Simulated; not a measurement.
Computed with an electronic-structure code on PBE0-D4/def2-TZVP structures; ΔE is electronic, products minus reactants. CBS: MP2 limit from def2 TZ/QZ plus the TZ coupled-cluster correction, frozen cores. This one scheme is used for every species. DFT in def2-TZVPP. Triplets are unrestricted, without spin–orbit coupling. One conformer a species, not always the lowest.

Consider the formal loss of a carbene: `CCC1=CCCCC1` → `CC1=CCCCC1` + `[CH2]` (triplet).

Task: Is it downhill or uphill in electronic energy at CCSD(T)/CBS, and by how much? (An estimate is asked.)

Result: the program gave: Uphill: ΔE = +433.7 kJ/mol.

Task: What do these levels give: B2PLYP, PBE, r2SCAN, CCSD(T)/def2-TZVPP, MP2/def2-QZVPP, MP2/CBS(def2)? (Estimate.)

Result: The calculation gave: B2PLYP 421.4, PBE 429.6, r2SCAN 405.6, CCSD(T)/def2-TZVPP 422.9, MP2/def2-QZVPP 442.6, MP2/CBS(def2) 447.2 kJ/mol.

Largest T1 diagnostic among the species: 0.011.

The D4 term adds +12.1 kJ/mol with B3LYP and +6.9 kJ/mol with PBE0; it sums over pairs of atoms, weighted by their polarisabilities, and B3LYP, whose exchange is more repulsive, gets the larger term. From PBE to PBE0 (25 % exact exchange), in def2-TZVPP and without D4, ΔE moves by −7.0 kJ/mol. In def2-TZVPP, CCSD(T) changes the Hartree–Fock value by +139.9 kJ/mol (the triples alone add +11.7 kJ/mol) and MP2 changes it by +153.4 kJ/mol.

B3LYP here is the variant with VWN-RPA as its local correlation; programs differ in this.

Wall-clock times of runs on species here (3 to 22 atoms): PBE0-D4/def2-TZVP vibrational analysis, 1.9 s on 2 threads; CCSD(T)/def2-TZVPP single point (3 runs), 1 to 32 s each on 2 threads, plus one NVIDIA H100 GPU for 2 of the runs. The processor was AMD EPYC 7R13. The hosts and some GPUs were shared, and the program was a development build.
